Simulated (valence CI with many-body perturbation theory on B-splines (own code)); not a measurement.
Results of a calculation; reference values are marked as such.
# Basis-set convergence for Fl X

Method: configuration interaction combined with many-body perturbation theory (CI+MBPT): five valence electrons over a frozen Dirac-Fock core [Rn] 5f14, a basis of 7 s, 7 p, 8 d, 6 f, 4 g, 1 h functions for each j, with the one-electron correlation potential Σ1, the two-electron term Σ2, the three-electron term Σ3, Breit, model QED; selected CI, second order for the rest, scaled by the run's own slope (own B-spline code, finite nucleus).

No measured spectrum was set against this ion. As an estimate, terms of the open shell hold to 2 to 4 % of their energy, and close levels can change places. Among the levels kept, up to 740 cm⁻¹ of a level comes from second order outside the variational space, and about a tenth of that is noise between levels of different J, which matters for small intervals. Only levels of the ground parity were solved; by the run's estimate the other parity begins above the list, which can be wrong where configurations are misplaced. The start configuration was taken from a lighter ion of the sequence.

The reference run has the lowest level (6d3/2^4 6d5/2) J=5/2 and an ionisation energy of 137.593 eV. Its largest variational space holds 19999 state functions.

Levels are named by their leading jj configuration (3d3/2^4 stands for four electrons in 3d with j = 3/2), which in mixed levels can hold well under half, so a name can repeat and another be missing. Letters in brackets count levels of one name in rising energy.

Changed runs:
A. basis 6 s, 6 p, 5 d, 5 f, 1 g
B. basis 5 s, 5 p, 4 d, 4 f

Excitation energies of the reference run in cm⁻¹, and shifts in cm⁻¹:

```csv
Level,Reference,A,B
(6d3/2^3 6d5/2^2) J=5/2 [a],32212,-199,-347
(6d3/2^3 6d5/2^2) J=7/2 [a],44853,-22,+719
(6d3/2^3 6d5/2^2) J=3/2 [a],45824,-31,+441
(6d3/2^3 6d5/2^2) J=11/2,48431,+87,+1006
(6d3/2^3 6d5/2^2) J=9/2,51716,+49,+1186
(6d3/2^3 6d5/2^2) J=5/2 [b],53156,+3.6,+1061
(6d3/2^3 6d5/2^2) J=1/2,54420,-21,+685
(6d3/2^3 6d5/2^2) J=7/2 [b],59438,+132,+1630
(6d3/2^3 6d5/2^2) J=3/2 [b],72050,+170,+1424
(6d3/2^2 6d5/2^3) J=5/2 [a],76980,-171,+5.0
(6d3/2^2 6d5/2^3) J=7/2 [a],84666,-148,+604
(6d3/2^2 6d5/2^3) J=11/2,87590,-22,+952
Ionisation energy (eV),137.593,-0.083,-0.222
```

Run times: 3 timed runs behind this took 98 s to 4.5 min of wall time each, on one thread of Arm Neoverse V2. The hosts were shared with other jobs.
